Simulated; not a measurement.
Gas-phase electronic energies from the program, PBE0-D4/def2-TZVP geometries. CBS: MP2 limit from def2 TZ/QZ plus the TZ coupled-cluster correction, frozen cores. This one scheme is used for every species. Functionals use def2-TZVPP. B3LYP here is the variant with VWN-RPA as its local correlation; programs differ in this. HSE06 is defined as in plane-wave codes. For Mg outer-core shells are correlated without core-valence functions, which leaves a few kJ/mol of doubt a bond. Each species was taken in one conformer, which may not be the lowest.

Reaction (ligand exchange at a Mg–N bond): `C[CH](C)[Mg][NH2]` + HCl → `C[CH](C)[Mg][Cl]` + NH₃

```tsv
level	ΔE (kJ/mol)	difference from CCSD(T)/CBS
LDA (SPW92)	-143.8	6.8
BLYP-D4	-146.9	3.7
B97M-V	-159.3	-8.7
PBE0-D4	-156.0	-5.4
B3LYP-D4	-152.6	-2.0
ωB97X-V	-154.4	-3.8
B2PLYP	-152.3	-1.7
revPBE	-151.4	-0.8
B3LYP	-153.3	-2.7
HSE06	-156.6	-6.0
CAM-B3LYP	-151.9	-1.3
LC-ωPBE	-152.7	-2.1
HF/def2-SVP	-177.9	-27.3
HF/def2-TZVPP	-171.8	-21.2
CCSD(T)/def2-TZVPP	-148.2	2.4
SCS-MP2/def2-QZVPP	-150.7	-0.1
CCSD(T)/CBS	-150.6	0
```

Largest T1 diagnostic among the species: 0.009.

From BLYP to BHLYP (50 % exact exchange), in def2-TZVPP and without D4, ΔE moves by −12.5 kJ/mol. Leaving LDA and LC-ωPBE aside and taking each functional with its dispersion term where it has one, the values, not all of them listed here, spread over 13.6 kJ/mol, from BHLYP-D4 to BLYP-D4. LDA lies +5.9 kJ/mol from PBE without D4.

CCSD(T)/CBS has its own doubt, a few kJ/mol and more with outer-core shells, so smaller differences from it don't rank the levels.

Wall-clock times of runs on species here (2 to 14 atoms): BLYP-D4/def2-TZVPP single point (4 runs), 0.2 to 2 s each on 2 to 4 threads; LC-wPBE/def2-TZVPP single point (2 runs), 0.75 to 2.4 s each on 2 to 4 threads; CCSD(T)/def2-QZVPP single point (2 runs), 0.95 to 10 s each on 2 threads; CCSD(T)/def2-TZVPP single point (4 runs), 0.25 s to 3.8 min each on 2 to 4 threads. They ran on various AMD EPYC and Arm Neoverse processors (where recorded). Some hosts were shared, so the times are rough. The program was a development build.
